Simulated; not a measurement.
Task: Name a neutral molecule of C, O and H with size of the dipole moment (B3LYP/def2-TZVPP) between 1.55 and 1.85 D and size of the dipole moment (ωB97M-V/def2-TZVPP) between 1.45 and 1.75 D (PBE0-D4/def2-TZVP geometry).

Result: `CCCCC(O)CC` (1.57 D, 1.58 D); `C[C](C)[O]` (triplet) (1.79 D, 1.72 D); `C1=CCOC1` (1.59 D, 1.60 D); `CCCC(C)O` (1.63 D, 1.63 D); `CCC(O)CC` (1.56 D, 1.56 D); `CC(C)(C)CO` (1.57 D, 1.57 D). Other molecules can fit too; these were computed, each in one conformer that needn't be the lowest.

B3LYP here is the variant with VWN-RPA as its local correlation; programs differ in this.

Wall times of runs on species here: PBE0-D4/def2-TZVP vibrational analysis (2 runs), 92 s to 2.3 min each. They ran on 4 threads of AMD EPYC 9R14 or Intel Xeon Platinum 8259CL. Shared hosts; development build.
